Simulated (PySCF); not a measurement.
NMR parameters of Ga(NMe3)F3

Ga(NMe3)F3, C3H9F3GaN, point group C3.

Geometry:
| atom | x (Å) | y (Å) | z (Å) |
| --- | --- | --- | --- |
| Ga1 | -0.026 | 0.034 | -1.860 |
| N2 | 0.004 | -0.004 | 0.178 |
| C3 | 0.668 | 1.226 | 0.634 |
| C4 | -1.395 | -0.058 | 0.628 |
| C5 | 0.747 | -1.202 | 0.592 |
| H6 | 0.700 | 1.265 | 1.736 |
| H7 | 0.118 | 2.093 | 0.243 |
| H8 | 1.689 | 1.250 | 0.232 |
| H9 | -1.924 | 0.828 | 0.252 |
| H10 | -1.869 | -0.954 | 0.207 |
| H11 | -1.449 | -0.085 | 1.730 |
| H12 | 0.245 | -2.090 | 0.186 |
| H13 | 1.762 | -1.153 | 0.176 |
| H14 | 0.794 | -1.270 | 1.692 |
| F15 | 1.697 | 0.032 | -2.222 |
| F16 | -0.887 | 1.544 | -2.146 |
| F17 | -0.903 | -1.455 | -2.198 |

GIAO calculations in PySCF 2.14 on the PBE0-D3(BJ)/def2-SVP structure: isolated species, non-relativistic, equivalent atoms averaged; basis pcSseg-1 (pcSseg-2 on Ga).

Question: Give the isotropic shieldings (ppm) with B3LYP, PBE, PBE0.

Answer: 
```json
{"atoms": "Ga1", "environment": "Ga bonded to 3 F, N", "B3LYP": "1621", "PBE": "1570", "PBE0": "1640"}
{"atoms": "F15/F16/F17", "environment": "fluorine bonded to Ga", "B3LYP": "397.1", "PBE": "381.0", "PBE0": "402.9"}
{"atoms": "N2", "environment": "nitrogen bonded to 3 C, Ga", "B3LYP": "207.8", "PBE": "203.0", "PBE0": "216.4"}
{"atoms": "C3/C4/C5", "environment": "carbon bonded to N, 3 H", "B3LYP": "132.3", "PBE": "132.4", "PBE0": "138.3"}
{"atoms": "H6/H7/H8/H9/H10/H11/H12/H13/H14", "environment": "hydrogen on a carbon bonded to N", "B3LYP": "28.83", "PBE": "28.64", "PBE0": "28.71"}
{"atoms": "HOMO–LUMO gap (eV)", "environment": "–", "B3LYP": "8.61", "PBE": "6.65", "PBE0": "9.19"}
```

Question: And the chemical shifts, against references computed in the same way?

Answer: 
```
                          atoms  nucleus, reference   B3LYP     PBE    PBE0
                            Ga1  ⁷¹Ga, [Ga(H2O)6]3+     178     177     177
                    F15/F16/F17          ¹⁹F, CFCl3  -225.2  -236.2  -225.7
                             N2            ¹⁵N, NH3    55.7    62.0    49.3
                       C3/C4/C5            ¹³C, TMS    46.9    47.6    46.1
H6/H7/H8/H9/H10/H11/H12/H13/H14             ¹H, TMS    2.56    2.56    2.56
```

Question: Which part of the shielding of Ga1 depends on the functional?

Answer: Diamagnetic: B3LYP 2646, PBE 2647, PBE0 2645 ppm; paramagnetic: B3LYP -1024, PBE -1077, PBE0 -1005 ppm. The diamagnetic part, set mainly by inner electrons, hardly moves; the paramagnetic part goes with low-lying magnetically allowed excitations and carries the spread.

Question: What couplings does PBE/pcJ-1 (pcSseg-1 on Ga) (spin–dipole term only in couplings to heteroatoms) give?

Answer: ¹J(C3,H6) = 133.8, ¹J(N2,C3) = -2.3, ²J(F15,F16) = -127.5, ²J(H6,H7) = -11.0, ³J(C3,H9) = 5.0 Hz (averaged over equivalent pairs; isotopes ¹³C, ¹H, ¹⁵N, ¹⁹F).

Relativistic effects, spin–orbit coupling among them, are left out; they matter for Ga and for the light atoms bonded to it. Unscaled 19F shifts against computed CFCl3 carry errors that often reach 10 to 50 ppm. Experimental scales use liquid or dissolved standards, which lie at an offset from isolated NH3 (liquid NH3: subtract about 20 ppm).

Wall times with 17 atoms in the input: B3LYP/pcSseg-1 Ga:pcSseg-2 NMR shielding, 26 s; PBE0/pcSseg-1 Ga:pcSseg-2 NMR shielding, 34 s; PBE/pcSseg-1 Ga:pcSseg-2 NMR shielding, 38 s; PBE/pcJ-1 Ga:pcSseg-1 indirect spin-spin coupling, 55 s. They ran on one thread of AMD EPYC 9R45. Each time covers all that its run computed. The hosts were shared, so the times are rough.
